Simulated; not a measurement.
Gas-phase electronic energies from the program, PBE0-D4/def2-TZVP geometries. CCSD(T)/CBS adds triple-zeta CCSD(T) − MP2 to the extrapolated MP2 energy (def2 sets, frozen cores). Functionals use def2-TZVPP. B3LYP here is the variant with VWN-RPA as its local correlation; programs differ in this. For Br outer-core shells are correlated without core-valence functions, which leaves a few kJ/mol of doubt a bond. Scalar relativity is left out up to krypton. Each species was taken in one conformer, which may not be the lowest.

`C[SiH2]BBr` + silanol → `C[SiH2]BO[SiH3]` + HBr  (ligand exchange at a B–Br bond)

```csv
level,ΔE (kJ/mol)
PBE-D4,-36.8
B3LYP-D4,-46.6
ωB97X-V,-42.4
CCSD/def2-TZVPP,-42.0
CCSD(T)/def2-TZVPP,-40.5
HF/def2-QZVPP,-50.3
MP2/def2-QZVPP,-33.4
SCS-MP2/def2-QZVPP,-38.4
```

Task: What does CCSD(T)/CBS give? (Best estimate.)

Result: the program gave: -36.5 kJ/mol. The listed levels differ from it by -0.3, -10.1, -5.9, -5.5, -4.0, -13.8, 3.1, -1.9 kJ/mol.

Largest T1 diagnostic among the species: 0.013.

In def2-TZVPP, CCSD(T) changes the Hartree–Fock value by +8.1 kJ/mol (the triples alone add +1.5 kJ/mol) and MP2 changes it by +13.5 kJ/mol.

CCSD(T)/CBS has its own doubt, a few kJ/mol and more with outer-core shells, so smaller differences from it don't rank the levels.

Wall times of runs on species here (2 to 14 atoms): PBE-D4/def2-TZVPP single point (4 runs), 0.55 to 2 s each; CCSD(T)/def2-TZVPP single point (4 runs), 0.89 s to 3.7 min each. They ran on 2 to 4 threads of various AMD EPYC and Intel Xeon processors (where recorded). Some hosts were shared, and the program was a development build.
